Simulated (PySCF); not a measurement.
The PySCF input:
```python
from pyscf import gto, scf, cc

mol = gto.M(
    atom='''
C     2.077866    0.096556    0.022324
N     0.650178    0.187249   -0.092207
C     0.016114    1.268934   -0.800880
C    -1.425944    0.969334   -0.669457
C    -1.621557   -0.268433    0.104539
C    -0.203824   -0.713655    0.442610
O     0.119829   -1.694099    1.074887
H     2.305404   -0.799646    0.597536
H     2.541278    0.021969   -0.965025
H     2.480985    0.971792    0.538686
H     0.354456    1.299469   -1.852191
H     0.294590    2.242569   -0.359124
H    -2.204611    1.575759   -1.083729
H    -2.139309   -1.060170   -0.451694
H    -2.198601   -0.126103    1.027073
''',
    basis='sto-3g',
    charge=0,
    spin=1,
    verbose=4,
)

mf = scf.UHF(mol)
mf.kernel()

mycc = cc.CCSD(mf)
mycc.diis_space = 3
mycc.kernel()
et = mycc.ccsd_t()
print('E(CCSD(T)) = %.10f' % (mycc.e_tot + et))
```

Problem. What does this run give for the SCF-reference Mulliken (on the basis functions themselves) charges in atom order, total energy?

Solution. 
```json
{
  "SCF-reference Mulliken (on the basis functions themselves) charges in atom order": "C1 -0.07, N2 -0.31, C3 -0.01, C4 -0.04, C5 -0.14, C6 0.31, O7 -0.30, H8 0.09, H9 0.06, H10 0.06, H11 0.06, H12 0.06, H13 0.06, H14 0.08, H15 0.08",
  "total_energy": "-319.6636 Eh"
}
```

These values belong to the state on which the SCF converged, which isn't shown to be the lowest.
